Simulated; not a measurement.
Cf I, 98 electrons, occupied as [Rn] 5f10 7s2.

All-electron calculation, scalar-relativistic Kohn-Sham, r2SCAN, spin-polarised, spherical densities, finite nucleus; open shells are filled with parallel spins first (spin-orbit coupling, left out, can overturn this in heavy ions); meta-GGA in the generalised Kohn-Sham scheme; Fermi nuclear charge, rms radius 5.84 fm (estimated from 0.836 A^(1/3) + 0.57 fm). Program: a radial shooting solver on a logarithmic mesh with Libxc functionals.

Energy parts (eV):
total: -895715.86
kinetic: 1082826.97
electron-nucleus: -2294607.00
Hartree: 330491.08
exchange-correlation: -14426.91

Orbitals (lengths in bohr, moments of r in powers of bohr):
| orbital | occ. | eigenvalue (eV) | <r^2> |
|---|---|---|---|
| 1s up | 1 | -135632.2 | 0.0002180 |
| 1s down | 1 | -135632.2 | 0.0002180 |
| 2s up | 1 | -26033.12 | 0.003226 |
| 2s down | 1 | -26033.12 | 0.003226 |
| 2p up | 3 | -21115.86 | 0.002992 |
| 2p down | 3 | -21115.86 | 0.002992 |
| 3s up | 1 | -6720.283 | 0.02067 |
| 3s down | 1 | -6719.540 | 0.02067 |
| 3p up | 3 | -5371.153 | 0.02277 |
| 3p down | 3 | -5370.364 | 0.02277 |
| 3d up | 5 | -4308.544 | 0.01910 |
| 3d down | 5 | -4307.942 | 0.01910 |
| 4s up | 1 | -1782.246 | 0.09406 |
| 4s down | 1 | -1781.910 | 0.09409 |
| 4p up | 3 | -1341.339 | 0.1116 |
| 4p down | 3 | -1341.138 | 0.1116 |
| 4d up | 5 | -934.6331 | 0.1210 |
| 4d down | 5 | -934.3723 | 0.1210 |
| 4f up | 7 | -518.9049 | 0.1160 |
| 4f down | 7 | -518.3065 | 0.1159 |
| 5s up | 1 | -407.3770 | 0.3916 |
| 5s down | 1 | -405.3622 | 0.3898 |
| 5p up | 3 | -268.1879 | 0.5019 |
| 5p down | 3 | -265.3851 | 0.4996 |
| 5d up | 5 | -130.4895 | 0.6811 |
| 5d down | 5 | -127.1414 | 0.6793 |
| 5f up | 7 | -5.4429 | 1.733 |
| 5f down | 3 | -2.4299 | 1.982 |
| 6s up | 1 | -58.6215 | 1.900 |
| 6s down | 1 | -56.0349 | 1.940 |
| 6p up | 3 | -25.8009 | 3.057 |
| 6p down | 3 | -24.1591 | 3.167 |
| 7s up | 1 | -4.1441 | 17.67 |
| 7s down | 1 | -3.9519 | 18.81 |

The highest occupied level is 5f down at -2.430 eV. The spin density at the nucleus is 7.1 e/bohr^3 (1s 0.1, 2s -1.4, 3s -26.7, 4s 34.6, 5s -101.7, 6s 86.1, 7s 16.2). The electron density at the nucleus is 1.149e+07 e/bohr^3 (large components only).

The calculation behind this took 0.84 s of wall time on one thread (processor not recorded).
